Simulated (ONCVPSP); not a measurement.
**U (Z = 92): ONCV pseudisation with LDA (Perdew-Zunger), scalar-relativistic reference atom.**

Input for ONCVPSP 4.0.1:

```
# ATOM AND REFERENCE CONFIGURATION
# atsym  z   nc   nv     iexc    psfile
  U 92.00   13    5        3      upf
#
#   n    l    f
    1    0    2.00
    2    0    2.00
    2    1    6.00
    3    0    2.00
    3    1    6.00
    3    2   10.00
    4    0    2.00
    4    1    6.00
    4    2   10.00
    4    3   14.00
    5    0    2.00
    5    1    6.00
    5    2   10.00
    5    3    3.00
    6    0    2.00
    6    1    6.00
    6    2    1.00
    7    0    2.00
#
# PSEUDOPOTENTIAL AND OPTIMIZATION
# lmax
    3
#
#   l,   rc,      ep,       ncon, nbas, qcut
    0    2.80    0.00    5   10    3.90
    1    1.85    0.00    4    8    4.20
    2    4.00    0.00    4    9    4.50
    3    1.20    0.00    3    7    8.00
#
# LOCAL POTENTIAL
# lloc, lpopt,  rc(5),   dvloc0
    4    4    0.85    1.00
#
# VANDERBILT-KLEINMAN-BYLANDER PROJECTORs
# l, nproj, debl
    0    3    3.70
    1    1    4.00
    2    3    0.30
    3    3    0.80
#
# MODEL CORE CHARGE
# icmod, fcfact, rcfact
    0    0.00    0.00
#
# LOG DERIVATIVE ANALYSIS
# epsh1, epsh2, depsh
   -3.00    5.00    0.02
#
# OUTPUT GRID
# rlmax, drl
    6.00    0.01
#
# TEST CONFIGURATIONS
# ncnf
    4
# nvcnf
#   n    l    f
    5
    5    3    3.00
    6    0    2.00
    6    1    6.00
    6    2    1.00
    7    0    1.00
#
    5
    5    3    3.00
    6    0    2.00
    6    1    6.00
    6    2    1.00
    7    0    0.00
#
    5
    5    3    3.00
    6    0    2.00
    6    1    6.00
    6    2    0.00
    7    0    0.00
#
    5
    5    3    4.00
    6    0    2.00
    6    1    6.00
    6    2    1.00
    7    0    0.00
#
```

Command:

```bash
oncvpsp.x < U.dat > U.out
```

Output (shortened: citation, most of the input echo, consistency checks and plot data are left out):

```
ONCVPSP  (Optimized Norm-Conservinng Vanderbilt PSeudopotential)
scalar-relativistic version 4.0.1

#   n    l    f        energy (Ha)
    1    0    2.00    -4.2638282E+03
    2    0    2.00    -7.9727235E+02
    2    1    6.00    -6.6216852E+02
    3    0    2.00    -2.0128415E+02
    3    1    6.00    -1.6380568E+02
    3    2   10.00    -1.3135957E+02
    4    0    2.00    -5.1261697E+01
    4    1    6.00    -3.9024012E+01
    4    2   10.00    -2.6740509E+01
    4    3   14.00    -1.3710812E+01
    5    0    2.00    -1.1406558E+01
    5    1    6.00    -7.6133179E+00
    5    2   10.00    -3.6382606E+00
    5    3    3.00    -1.2805713E-01
    6    0    2.00    -1.7670943E+00
    6    1    6.00    -8.5876513E-01
    6    2    1.00    -9.0941660E-02
    7    0    2.00    -1.6182992E-01

Reference configufation results
  iterations    28
  all-electron total energy (Ha)   -2.79651149D+04

Begin loop to  construct optimized pseudo wave functions
and semi-local pseudopoentials for all angular momenta

   Wellstate for l =  0  n = 10
     eigenvalue =   3.5382
     asymptotic potential =   4.0382
     half-point radius =  4.7949

Calculating optimized projector #   1

 for l=   0

    Fraction of norm inside rc  0.989556
    Optimizing pswf for qcut=   3.90 a_B^-1,  ecut=   7.59 Ha
    Residual kinetic energy error=  5.23D-05 Ha

    Energy error per electron        Cutoff
         Ha          eV             Ha
         0.01000     0.27211        2.30
         0.00100     0.02721        4.83
         0.00010     0.00272        7.19
         0.00001     0.00027       32.26

Calculating optimized projector #   2

 for l=   0

    Fraction of norm inside rc  0.167884
    Optimizing pswf for qcut=   3.90 a_B^-1,  ecut=   7.59 Ha
    Residual kinetic energy error=  1.16D-04 Ha

    Energy error per electron        Cutoff
         Ha          eV             Ha
         0.01000     0.27211        2.10
         0.00100     0.02721        5.35
         0.00010     0.00272        7.82
         0.00001     0.00027       36.16

Calculating optimized projector #   3

 for l=   0

    Fraction of norm inside rc  0.136719
    Optimizing pswf for qcut=   3.90 a_B^-1,  ecut=   7.59 Ha
    Residual kinetic energy error=  1.83D-02 Ha

    Energy error per electron        Cutoff
         Ha          eV             Ha
         0.01000     0.27211        8.09
         0.00100     0.02721       26.01
         0.00010     0.00272       56.28
         0.00001     0.00027       62.26

Calculating optimized projector #   1

 for l=   1

    Fraction of norm inside rc  0.565748
    Optimizing pswf for qcut=   4.19 a_B^-1,  ecut=   8.80 Ha
    Residual kinetic energy error=  6.86D-03 Ha

    Energy error per electron        Cutoff
         Ha          eV             Ha
         0.01000     0.27211        7.97
         0.00100     0.02721       35.39
         0.00010     0.00272       58.30
         0.00001     0.00027       73.81

   Wellstate for l =  2  n =  7
     eigenvalue =   0.2091
     asymptotic potential =   0.7091
     half-point radius =  8.1088

   Wellstate for l =  2  n =  8
     eigenvalue =   0.5091
     asymptotic potential =   1.0091
     half-point radius =  9.0939

Calculating optimized projector #   1

 for l=   2

    Fraction of norm inside rc  0.753465
    Optimizing pswf for qcut=   4.50 a_B^-1,  ecut=  10.14 Ha
    Residual kinetic energy error=  6.45D-10 Ha

    Energy error per electron        Cutoff
         Ha          eV             Ha
         0.01000     0.27211        3.36
         0.00100     0.02721        4.78
         0.00010     0.00272        6.07
         0.00001     0.00027        7.04

Calculating optimized projector #   2

 for l=   2

    Fraction of norm inside rc  0.212646
    Optimizing pswf for qcut=   4.50 a_B^-1,  ecut=  10.14 Ha
    Residual kinetic energy error=  6.31D-10 Ha

    Energy error per electron        Cutoff
         Ha          eV             Ha
         0.01000     0.27211        3.29
         0.00100     0.02721        4.73
         0.00010     0.00272        6.03
         0.00001     0.00027        7.05

Calculating optimized projector #   3

 for l=   2

    Fraction of norm inside rc  0.194934
    Optimizing pswf for qcut=   4.50 a_B^-1,  ecut=  10.14 Ha
    Residual kinetic energy error=  8.89D-10 Ha

    Energy error per electron        Cutoff
         Ha          eV             Ha
         0.01000     0.27211        3.45
         0.00100     0.02721        4.88
         0.00010     0.00272        6.18
         0.00001     0.00027        7.18

   Wellstate for l =  3  n =  6
     eigenvalue =   0.6719
     asymptotic potential =   1.1719
     half-point radius =  4.7660

   Wellstate for l =  3  n =  7
     eigenvalue =   1.4719
     asymptotic potential =   1.9719
     half-point radius =  4.8156

Calculating optimized projector #   1

 for l=   3

    Fraction of norm inside rc  0.408937
    Optimizing pswf for qcut=   7.99 a_B^-1,  ecut=  31.94 Ha
    Residual kinetic energy error=  2.97D-02 Ha

    Energy error per electron        Cutoff
         Ha          eV             Ha
         0.01000     0.27211       51.87
         0.00100     0.02721      149.98
         0.00010     0.00272      263.72

Calculating optimized projector #   2

 for l=   3

    Fraction of norm inside rc  0.072568
    Optimizing pswf for qcut=   7.99 a_B^-1,  ecut=  31.94 Ha
    Residual kinetic energy error=  7.55D-03 Ha

    Energy error per electron        Cutoff
         Ha          eV             Ha
         0.01000     0.27211       30.73
         0.00100     0.02721       59.57
         0.00010     0.00272      201.40

Calculating optimized projector #   3

 for l=   3

    Fraction of norm inside rc  0.060661
    Optimizing pswf for qcut=   7.99 a_B^-1,  ecut=  31.94 Ha
    Residual kinetic energy error=  1.01D-02 Ha

    Energy error per electron        Cutoff
         Ha          eV             Ha
         0.01000     0.27211       32.16
         0.00100     0.02721       58.78
         0.00010     0.00272      205.04
         0.00001     0.00027      396.23

Construct Vanderbilt / Kleinmman-Bylander projectors

B matrix Hermiticity error, ll=   0
   1   2    1.5699E-04
   1   3   -6.0279E-04
   2   3    1.5635E-04

  Orthonormal projector coefficients  2.1776E+01  4.1845E+00  6.1132E-01

B matrix Hermiticity error, ll=   2
   1   2    1.4116E-05
   1   3   -2.4758E-05
   2   3    1.0547E-05

  Orthonormal projector coefficients  7.0202E+00  4.7382E-01  1.0418E-02

B matrix Hermiticity error, ll=   3
   1   2    1.1152E-04
   1   3   -2.1906E-04
   2   3    4.9994E-05

  Orthonormal projector coefficients -1.3420E+02 -2.1416E+01  1.4677E+01

Pseudoatom total energy  -51.596373

Diagnostic tests using Vanderbilt-Kleinman-Bylander pseudopotentials
  1 or more projectors used as specified by nproj input data

   l    rcore       rmatch      e in        delta e   norm test  slope test

   0   2.8063497   2.8915565  -1.7670943   0.0000006   1.0001446   1.0001312
   0   2.8063497   2.8915565  -0.1618299   0.0000003   1.0000199   1.0000157
   0   2.8063497   2.8915565   3.5381701   0.0000690   1.0001893   1.0001893

   1   1.8572959   1.9136875  -0.8587651  -0.0000063   0.9999987   1.0000171

   2   4.0180989   4.1400971  -0.0909417   0.0000001   1.0000315   1.0000353
   2   4.0180989   4.1400971   0.2090583   0.0000011   1.0000819   1.0000819
   2   4.0180989   4.1400971   0.5090583   0.0000039   1.0000801   1.0000801

   3   1.2001306   1.2365692  -0.1280571  -0.0004209   0.9999815   0.9975494
   3   1.2001306   1.2365692   0.6719429  -0.0010962   1.0003804   1.0003804
   3   1.2001306   1.2365692   1.4719429  -0.0009460   1.0003493   1.0003493

 Testing for bound ghosts
   n   l    E NL Schr. Eq   E Basis Diag.   E Cutoff

       0                       -5.440719     71.39  WARNING - GHOST(-)
   1   0       -1.767094       -1.767088     71.39
   2   0       -0.161830       -0.157244     71.39

       1                       -7.456524     64.31  WARNING - GHOST(-)
   2   1       -0.858771       -0.858438     64.31

       2                       -0.242806     34.35  WARNING - GHOST(-)
   3   2       -0.090942       -0.090833     34.35

   4   3       -0.128478       -0.104672    269.15

 Testing for highly-localized positive-energy ghosts
       l    <radius>/rc     E Basis Diag.   E Cutoff

       0        0.859084        6.702633     71.39  WARNING - GHOST(+)

       3        0.573658        8.195881    269.15  WARNING - GHOST(+)

       3        0.959070       84.597773    269.15  WARNING - GHOST(+)

Test configuration 0

   n   l     f        eae           eps        diff
   1   0  2.0000-4263.82817497
   2   0  2.0000 -797.27234537
   2   1  6.0000 -662.16852451
   3   0  2.0000 -201.28415046
   3   1  6.0000 -163.80568353
   3   2 10.0000 -131.35956540
   4   0  2.0000  -51.26169690
   4   1  6.0000  -39.02401233
   4   2 10.0000  -26.74050916
   4   3 14.0000  -13.71081180
   5   0  2.0000  -11.40655788
   5   1  6.0000   -7.61331793
   5   2 10.0000   -3.63826063
   5   3  3.0000   -0.12805713   -0.12847801   -4.21D-04
   6   0  2.0000   -1.76709428   -1.76709369    5.94D-07
   6   1  6.0000   -0.85876513   -0.85877144   -6.31D-06
   6   2  1.0000   -0.09094166   -0.09094154    1.22D-07
   7   0  2.0000   -0.16182992   -0.16182962    2.98D-07

    Total energies and differences
      AE_ref= -2.79651149D+04  AE_tst= -2.79651149D+04  dif=  0.00D+00
      PS_ref= -5.15963734D+01  PS_tst= -5.15963734D+01  dif= -1.42D-13
      PSP excitation error=  1.42D-13

Test configuration 1

   n   l     f        eae           eps        diff
   1   0  2.0000-4264.05459448
   2   0  2.0000 -797.49781503
   2   1  6.0000 -662.39401567
   3   0  2.0000 -201.50922499
   3   1  6.0000 -164.03075855
   3   2 10.0000 -131.58462493
   4   0  2.0000  -51.48686533
   4   1  6.0000  -39.24918749
   4   2 10.0000  -26.96566884
   4   3 14.0000  -13.93592607
   5   0  2.0000  -11.63162318
   5   1  6.0000   -7.83842399
   5   2 10.0000   -3.86346440
   5   3  3.0000   -0.35243424   -0.35358994   -1.16D-03
   6   0  2.0000   -1.99299471   -1.99369486   -7.00D-04
   6   1  6.0000   -1.08402123   -1.08399238    2.88D-05
   6   2  1.0000   -0.29760595   -0.29746256    1.43D-04
   7   0  1.0000   -0.35171872   -0.35177490   -5.62D-05

    Total energies and differences
      AE_ref= -2.79651149D+04  AE_tst= -2.79648602D+04  dif=  2.55D-01
      PS_ref= -5.15963734D+01  PS_tst= -5.13414838D+01  dif=  2.55D-01
      PSP excitation error= -1.65D-04

Test configuration 2

   n   l     f        eae           eps        diff
   1   0  2.0000-4264.31570752
   2   0  2.0000 -797.75760565
   2   1  6.0000 -662.65383266
   3   0  2.0000 -201.76837023
   3   1  6.0000 -164.28990119
   3   2 10.0000 -131.84376134
   4   0  2.0000  -51.74607511
   4   1  6.0000  -39.50839629
   4   2 10.0000  -27.22485079
   4   3 14.0000  -14.19503848
   5   0  2.0000  -11.89049945
   5   1  6.0000   -8.09729924
   5   2 10.0000   -4.12237661
   5   3  3.0000   -0.60913932   -0.61147849   -2.34D-03
   6   0  2.0000   -2.25204389   -2.25393657   -1.89D-03
   6   1  6.0000   -1.34083986   -1.34083063    9.23D-06
   6   2  1.0000   -0.52963383   -0.52928505    3.49D-04

    Total energies and differences
      AE_ref= -2.79651149D+04  AE_tst= -2.79644065D+04  dif=  7.08D-01
      PS_ref= -5.15963734D+01  PS_tst= -5.08874482D+01  dif=  7.09D-01
      PSP excitation error= -5.08D-04

Test configuration 3

psatom: WARNING lschvkbb convergence error n,l,iter=   3   2   4
ea(ii),et,emin,emax -9.827508E-02 -1.081026E-01 -1.081026E-01 -1.081026E-01
run_config: WARNING for fully non-local PS atom, stg. 1
 WARNING no output for configuration 4

Test configuration 4

   n   l     f        eae           eps        diff
   1   0  2.0000-4263.88067972
   2   0  2.0000 -797.31549262
   2   1  6.0000 -662.21227168
   3   0  2.0000 -201.31784386
   3   1  6.0000 -163.83940818
   3   2 10.0000 -131.39371504
   4   0  2.0000  -51.29685246
   4   1  6.0000  -39.05945820
   4   2 10.0000  -26.77593569
   4   3 14.0000  -13.74524041
   5   0  2.0000  -11.44321284
   5   1  6.0000   -7.65247080
   5   2 10.0000   -3.68379951
   5   3  4.0000   -0.21472278   -0.21616452   -1.44D-03
   6   0  2.0000   -1.85459058   -1.84632448    8.27D-03
   6   1  6.0000   -0.97107865   -0.97072360    3.55D-04
   6   2  1.0000   -0.23758678   -0.23742370    1.63D-04

    Total energies and differences
      AE_ref= -2.79651149D+04  AE_tst= -2.79648113D+04  dif=  3.04D-01
      PS_ref= -5.15963734D+01  PS_tst= -5.12929178D+01  dif=  3.03D-01
      PSP excitation error=  1.64D-04
```

Note: ghosts flagged at negative energy: s at -148.0 eV, p at -202.9 eV, d at -6.6 eV; GHOST(+) flagged for s at 182.4 eV, f at 223.0 eV. A true bound ghost makes a file unfit for plane-wave use.

The run took about 7.4 s on one core of a shared server CPU.
